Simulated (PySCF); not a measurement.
AlH2(OEt), C2H7AlO.
Structure used (PBE0-D3(BJ)/def2-SVP), in Å, numbered top down from 1:
```
atom  x, y, z in Å
Al1    0.930    1.709   -1.120
H2     2.252    1.869   -1.970
H3    -0.302    2.711   -1.160
O4     0.868    0.359   -0.088
C5    -0.032   -0.186    0.829
C6    -0.706   -1.424    0.274
H7     0.519   -0.450    1.751
H8    -0.802    0.554    1.126
H9    -1.358   -1.889    1.030
H10   -1.321   -1.176   -0.605
H11    0.049   -2.163   -0.036
```

Level of theory: PBE0-D3(BJ)/def2-SVP geometry optimisation, gas phase in PySCF 2.14.0.

Problem. Which atoms are bound to Al1, and at what distances?

Solution. 3 atoms: H2 1.580 Å, H3 1.589 Å, O4 1.701 Å. The nearest atom not counted as bound is C5, at 2.88 Å.

Problem. List the angles at Al1.

Solution. 
```tsv
angle	degrees	distance of the outer atoms (Å)
H2–Al1–H3	124.9	2.81
H3–Al1–O4	119.2	2.84
H2–Al1–O4	115.9	2.78
```

Problem. What is the shape at Al1?

Solution. Planar: angles 124.9°, 119.2° and 115.9°, sum 360.0°, 0.00 Å off the plane of its three neighbours.

Problem. What are the other bond lengths?

Solution. O4–C5 1.396 Å; C5–C6 1.515 Å; C5–H7, C5–H8 1.107 Å; C6–H9, C6–H10, C6–H11 1.101 Å.

Problem. Give some angles away from the centre.

Solution. Al1–O4–C5 137.1°, O4–C5–C6 111.4°.

Problem. What are the rotational constants (commonest isotopes, rigid rotor)?

Solution. A = 19313, B = 2708, C = 2634 MHz: a near-prolate asymmetric top.

Point group: C1 (no symmetry element, even within 0.4 Å). Charge 0, singlet. Stationary, but not proved a minimum.

The run took 43 s wall on one thread, Arm Neoverse V2 (aarch64), on a shared host, and the process peaked at 0.37 GiB of memory. That covers the optimisation of the geometry.

One conformer stands for the species.
